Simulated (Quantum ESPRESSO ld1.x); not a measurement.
Values are calculated unless marked as measured or tabulated.
Kr III, 34 electrons, occupied as [Ar] 3d10 4s2 4p4 (the NIST ground configuration). Code: ld1.x of Quantum ESPRESSO 7.5. Model: non-relativistic Kohn-Sham, BLYP, spin-unpolarised, spherical densities, point nucleus.

Normalised radial functions P(r) = r R(r), r in bohr:

```
   r/bohr * 3p, o 3d, + 4s (the largest magnitude, 1.43, reaches the edge; | marks zero, & curves that meet)
 0.002708                             &+
 0.003526                             &+
 0.004592                             &+
 0.005979                             & +
 0.007785                             o*+
  0.01014                             o* +
   0.0132                             o* +
  0.01719                             o *+
  0.02238                             o  &
  0.02914                             o  + *
  0.03795                             |o+    *
  0.04941                             |&        *
  0.06434                            +| o          *
  0.08378                         +   |   o          *
   0.1091                        +    |     o        *
   0.1421                        +    |         o*
    0.185                          +  |   *         o
   0.2409                     *       | +                 o
   0.3136          *                  |      +                o
   0.4117  *                          |        +               o
   0.5361  *                          |     +                 o
    0.698         *                 + |                  o
   0.9089                 *+          |            o
    1.184            +           *    |      o
    1.541            +               *|  o
    2.007                 +           *o
    2.613                       +     &
    3.402                           + &
     4.43                             &
    5.769                             &
```

3p: eigenvalue -218.22 eV, 1 radial node at r = 0.203 bohr, <r> = 0.545 bohr, 90 % of the charge inside 0.831 bohr. 3d: eigenvalue -108.55 eV, 0 radial nodes, <r> = 0.553 bohr, 90 % of the charge inside 0.904 bohr. 4s: eigenvalue -44.879 eV, 3 radial nodes at r = 0.0550, 0.222, 0.656 bohr, <r> = 1.53 bohr, 90 % of the charge inside 2.24 bohr.

The run behind this needed 0.69 s of wall time on one thread of Intel Xeon at 2.6 GHz. The host was shared with other jobs, which can slow a run.
